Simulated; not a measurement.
Results of a calculation; reference values are marked as such.
Se7+, configuration [Ar] 3d9.

Code: a radial shooting solver on a logarithmic mesh with Libxc functionals. Model: Dirac Kohn-Sham, PBE, spin-unpolarised, spherical densities, finite nucleus; open shells are shared between the two j in proportion to 2j + 1; Fermi nuclear charge, rms radius 4.14 fm.

Energy parts (hartree):
total: -2414.98316
kinetic: 2473.27351
electron-nucleus: -5708.12737
Hartree: 904.18883
exchange-correlation: -84.31813

Orbitals (lengths in bohr, moments of r in powers of bohr):
orbital  occ.  eigenvalue (hartree)       <r^4>
1s1/2       2             -464.0533  0.00001763
2s1/2       2             -63.64930    0.003536
2p1/2       2             -57.58142    0.002449
2p3/2       4             -56.04560    0.002636
3s1/2       2             -12.24977      0.2142
3p1/2       2             -10.16370      0.2431
3p3/2       4              -9.93995      0.2593
3d3/2     3.6              -6.33526      0.3662
3d5/2     5.4              -6.29928      0.3739

The highest occupied level is 3d5/2 at -171.41 eV. Summed over all electrons, <r^2> = 7.244 bohr^2, which gives a Langevin (diamagnetic) susceptibility term of -5.74 x 10^-6 cm^3/mol. The density falls to 0.001 e/bohr^3 at r = 1.92 bohr. For comparison, the ionisation energy in NIST's Atomic Spectra Database is 184 eV (theoretical). In exact Kohn-Sham theory the highest level is minus the ionisation energy, but local and semilocal functionals leave it too shallow, through self-interaction and a potential that decays too fast; potentials with the right tail come closer.

Beside tabulated values, note that spin-unpolarised runs miss the spin-polarisation part of the exchange energy of open shells.

Timing: the run behind this took 0.15 s (wall time) on one thread (processor not recorded).
